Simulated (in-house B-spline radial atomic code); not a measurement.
Binding energies in Rf VII (Rf6+)

NIST's tabulated ground configuration is [Rn] 5f12; each binding energy is the energy of the ion with one electron taken from that subshell, relaxed, less that of the parent. Level of theory: Dirac-Hartree-Fock, average of configuration, Fermi nucleus of rms radius 5.95324 fm; calculated with a B-spline radial code for spherical atoms. Energies include first-order Breit, QED and recoil terms.

```json
{"subshell": "1s", "X-ray name": "K", "binding energy (eV)": "156891", "-ε (eV)": "158152.5", "relaxation (eV)": "117.3"}
{"subshell": "2s", "X-ray name": "L1", "binding energy (eV)": "31068.9", "-ε (eV)": "31309.7", "relaxation (eV)": "69.5"}
{"subshell": "2p1/2", "X-ray name": "L2", "binding energy (eV)": "30064.7", "-ε (eV)": "30316.7", "relaxation (eV)": "76.5"}
{"subshell": "2p3/2", "X-ray name": "L3", "binding energy (eV)": "22963.6", "-ε (eV)": "23119.2", "relaxation (eV)": "67.3"}
{"subshell": "3s", "X-ray name": "M1", "binding energy (eV)": "8284.9", "-ε (eV)": "8362.2", "relaxation (eV)": "39.8"}
{"subshell": "3p1/2", "X-ray name": "M2", "binding energy (eV)": "7823.9", "-ε (eV)": "7903.4", "relaxation (eV)": "41.8"}
{"subshell": "3p3/2", "X-ray name": "M3", "binding energy (eV)": "6123.8", "-ε (eV)": "6178.9", "relaxation (eV)": "36.8"}
{"subshell": "3d3/2", "X-ray name": "M4", "binding energy (eV)": "5421.1", "-ε (eV)": "5475.6", "relaxation (eV)": "41.0"}
{"subshell": "3d5/2", "X-ray name": "M5", "binding energy (eV)": "5108.5", "-ε (eV)": "5157.4", "relaxation (eV)": "39.5"}
{"subshell": "4s", "X-ray name": "N1", "binding energy (eV)": "2361.8", "-ε (eV)": "2390.8", "relaxation (eV)": "19.2"}
{"subshell": "4p3/2", "X-ray name": "N3", "binding energy (eV)": "1671.6", "-ε (eV)": "1692.6", "relaxation (eV)": "16.9"}
{"subshell": "4d3/2", "X-ray name": "N4", "binding energy (eV)": "1334.4", "-ε (eV)": "1354.3", "relaxation (eV)": "17.5"}
{"subshell": "4d5/2", "X-ray name": "N5", "binding energy (eV)": "1252.5", "-ε (eV)": "1270.6", "relaxation (eV)": "16.8"}
{"subshell": "5s", "X-ray name": "O1", "binding energy (eV)": "637.6", "-ε (eV)": "647.8", "relaxation (eV)": "7.7"}
{"subshell": "5p1/2", "X-ray name": "O2", "binding energy (eV)": "544.2", "-ε (eV)": "554.0", "relaxation (eV)": "7.4"}
{"subshell": "5p3/2", "X-ray name": "O3", "binding energy (eV)": "419.1", "-ε (eV)": "425.8", "relaxation (eV)": "5.9"}
{"subshell": "5d3/2", "X-ray name": "O4", "binding energy (eV)": "281", "-ε (eV)": "286.5", "relaxation (eV)": "5.2"}
{"subshell": "5d5/2", "X-ray name": "O5", "binding energy (eV)": "262.2", "-ε (eV)": "267.1", "relaxation (eV)": "4.8"}
{"subshell": "6s", "X-ray name": "P1", "binding energy (eV)": "164.6", "-ε (eV)": "166.5", "relaxation (eV)": "1.3"}
{"subshell": "6p1/2", "X-ray name": "P2", "binding energy (eV)": "131.2", "-ε (eV)": "132.7", "relaxation (eV)": "1.1"}
{"subshell": "6p3/2", "X-ray name": "P3", "binding energy (eV)": "105.8", "-ε (eV)": "106.6", "relaxation (eV)": "0.7"}
{"subshell": "5f", "X-ray name": "-", "binding energy (eV)": "103.3", "-ε (eV)": "106.1", "relaxation (eV)": "3.1"}
```

Relaxation = -ε minus the binding energy without Breit, QED and recoil terms.

Emission lines follow as differences of binding energies, with λ = 12398.42 eV·Å / E:

```csv
line,holes,energy (eV),wavelength (Å)
K-L3,1s → 2p3/2,133927.0,0.092576
K-L2,1s → 2p1/2,126825.9,0.097759
K-M3,1s → 3p3/2,150766.8,0.082236
L3-M5,2p3/2 → 3d5/2,17855.1,0.69439
L2-M4,2p1/2 → 3d3/2,24643.6,0.50311
L1-M3,2s → 3p3/2,24945.1,0.49703
L3-M1,2p3/2 → 3s,14678.7,0.84465
L2-N4,2p1/2 → 4d3/2,28730.3,0.43155
```

(1) What screening constant σ does Moseley's law, E = (3/4)·13.6057 eV·(Z - σ)², need for K-L3?

Moseley's non-relativistic formula needs a falling, then negative, screening constant for heavy elements, because relativity binds the 1s electron more strongly than the formula allows.

(2) What does it cost to remove both a 3p1/2 and a 5s electron?

(3) What does it cost to remove both a 5d3/2 and a 6p3/2 electron?

(4) What does it cost to remove both a 3s and a 5d5/2 electron?

Results:

(1) σ = -10.56.

(2) 8496.7 eV, which is 35.25 eV more than the two single binding energies together.

(3) 404.89 eV, which is 18.07 eV more than the two single binding energies together.

(4) 8576.3 eV, which is 29.18 eV more than the two single binding energies together.

Timing: 39 timed runs behind this took 1.2 to 1.6 s of wall time each (median 1.3 s), on one thread (processor not recorded).
